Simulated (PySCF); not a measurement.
Compound: C3H10OSi4.
Structure used (GFN2-xTB), in Å, numbered top down from 1:
```xyz
18
C3H10OSi4 angstrom
C      2.609    2.319    1.396
C      2.079    1.693    0.515
Si     1.216    0.741   -0.822
Si    -0.917    1.645   -1.197
Si    -2.259   -0.013   -0.270
C     -1.198   -1.604   -0.369
Si     0.681   -1.380   -0.055
O      1.550   -2.375   -1.019
H      3.081    2.863    2.163
H      2.174    0.803   -1.942
H     -1.211    1.883   -2.620
H     -1.134    2.964   -0.587
H     -3.554   -0.308   -0.904
H     -2.564    0.224    1.150
H     -1.323   -2.023   -1.371
H     -1.610   -2.350    0.311
H      0.932   -1.751    1.347
H      1.439   -3.322   -1.002
```

Probes without a nucleus sit at each ring's centroid and 1 Å off its mean plane on both sides; NICS is minus the shielding there, NICSzz its component along the normal. Level: GIAO PBE0/pcSseg-1 (PySCF, non-relativistic, gas phase) on the GFN2-xTB geometry, one conformer.

Ring bond lengths (Å), with Mayer bond orders in brackets: Si3–Si4 2.348 (0.85), Si4–Si5 2.326 (0.88), Si5–C6 1.915 (0.91), C6–Si7 1.919 (0.85), Si7–Si3 2.318 (0.84).

Task: What do the NICS probes read (ppm)?

Result: 
```csv
ring,type,NICS(0),"NICS(1), two faces","NICS(1)zz, two faces",rms pucker (Å),"centre to ring atoms, mean (Å)"
Si3–Si4–Si5–C6–Si7,5-membered ring with 4 Si; formal bonds all single,-1.9,-2.1 / -2.5,2.6 / 0.8,0.19,1.82
```

Task: What can be read from them?

Result: 
- Si3–Si4–Si5–C6–Si7: mean NICS(1)zz 1.7 ppm, near zero. Si3, Si4, Si5, C6, Si7 have four or more neighbours, and the NICS criterion for π rings isn't applied.

Task: What is the mean of the two in-plane components of NICS at the first NICS(1) probe listed for ring Si3–Si4–Si5–C6–Si7, 1 Å off the ring?

Result: The isotropic value is a third of the trace: (3 × -2.1 − (2.6))/2 = -4.5 ppm.

Task: What are the shieldings of the ring atoms and their hydrogens in the same run (means over atoms taken as equivalent)?

Result: 
| atoms | environment | σ isotropic (ppm) | principal values of the symmetric part, first atom (ppm) |
| --- | --- | --- | --- |
| Si3 | SiH silicon | 453.2 | 425.9, 455.8, 477.9 |
| Si4 | SiH2 silicon | 467.0 | 437.6, 468.7, 494.6 |
| Si5 | SiH2 silicon | 421.1 | 375.7, 416.0, 471.7 |
| C6 | sp3 carbon bound to silicon | 185.6 | 167.1, 188.5, 201.0 |
| Si7 | oxygen-bound silicon | 337.1 | 274.1, 344.6, 392.5 |
| H10 | Si–H hydrogen | 27.12 | 23.4, 25.3, 32.7 |
| H11 | Si–H hydrogen | 28.12 | 24.5, 25.3, 34.6 |
| H12 | Si–H hydrogen | 28.22 | 24.4, 25.7, 34.5 |
| H13 | Si–H hydrogen | 27.35 | 23.3, 25.1, 33.7 |
| H14 | Si–H hydrogen | 27.64 | 24.2, 25.4, 33.3 |
| H15 | methylene hydrogen | 31.92 | 27.2, 29.7, 38.9 |
| H16 | methylene hydrogen | 30.88 | 25.6, 28.4, 38.6 |
| H17 | Si–H hydrogen | 25.86 | 23.2, 24.2, 30.1 |

The PBE0/pcSseg-1 NMR shielding run behind this (18 atoms in its input) took 2.1 min on one thread of Intel Xeon at 2.5 GHz, with a peak memory of 1 GiB. The host was shared with other jobs, which can slow a run.
